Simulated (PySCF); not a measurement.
C4H11Ge, charge +1, singlet, geometry from GFN2-xTB (a state made from the parent by changing its charge). Base run: DF-B3LYP/def2-SV(P) (PySCF).

Input for PySCF:
```python
from pyscf import gto, scf, dft

mol = gto.Mole()
mol.atom = '''
    C    -2.33340992   -0.63939662    1.51171366
    C    -1.16621389   -0.70115330    0.53092335
    C    -1.61245654   -0.36130736   -0.88704989
    C    -0.07879338    0.29496389    0.96632445
    Ge    1.28939381    0.34124100   -0.48442085
    H    -3.09675328   -1.35495684    1.21844561
    H    -2.77908683    0.35185448    1.52058642
    H    -2.00948035   -0.88551293    2.51892825
    H    -0.75224867   -1.71707379    0.54369078
    H    -2.02538565    0.64591015   -0.93716375
    H    -0.74314309   -0.41322516   -1.57697891
    H    -2.36073440   -1.06247689   -1.24842359
    H     0.38816384    0.00332565    1.91207573
    H    -0.48841601    1.30663277    1.07396629
    H     1.67556514    1.55249529   -1.34548512
    H     2.07615953   -0.90532411   -0.90964425
'''
mol.basis = 'def2-sv(p)'
mol.charge = 1
mol.verbose = 4
mol.build()

mf = dft.RKS(mol)
mf.xc = 'b3lyp'
mf = mf.density_fit(auxbasis='def2-universal-jkfit')
mf.kernel()
```

The base run was repeated with changes; each row names its change, and settings that it needs were set with it.

| change | ΔE vs base (kcal/mol) | <S^2> | SCF cycles | outcome |
|---|---|---|---|---|
| base | 0.000 | 0.000 | 10 | converged |
| charge = 1; multiplicity = 3 | 87.6 | 2.003 | 16 | converged |
| charge = 2; multiplicity = 4 | ? | ? | 27 | converged |
| charge = 3; multiplicity = 1 | - | - | 50 | not converged |
| charge = 0; multiplicity = 2 | -150.5 | 0.754 | 10 | converged |
| reference = unrestricted | 0.000 | 0.000 | 11 | converged |
| charge = 1; multiplicity = 3; reference = restricted open-shell | 88.4 | 2.000 | 13 | converged |
| charge = 0; multiplicity = 2; reference = restricted open-shell | -150.0 | 0.750 | 10 | converged |
| charge = 2; multiplicity = 2 | ? | ? | 26 | converged |
| charge = 1; multiplicity = 5 | 242.4 | 6.007 | 15 | converged |

Problem. Complete the blanks.

Solution. 
- charge = 2; multiplicity = 4, ΔE vs base (kcal/mol): 467.7
- charge = 2; multiplicity = 4, <S^2>: 3.755
- charge = 2; multiplicity = 2, ΔE vs base (kcal/mol): 361.5
- charge = 2; multiplicity = 2, <S^2>: 0.753

Open shells are given as the SCF converged; they aren't shown to be the lowest states, and a large step between rows can be another state.

All states are at the same geometry, so the differences are vertical. Another spin state of an ion may lie lower. Anions depend strongly on diffuse functions, and one that lies above the neutral species isn't bound at this level. A row whose <S^2> is well above S(S+1) is a mixture of spin states.
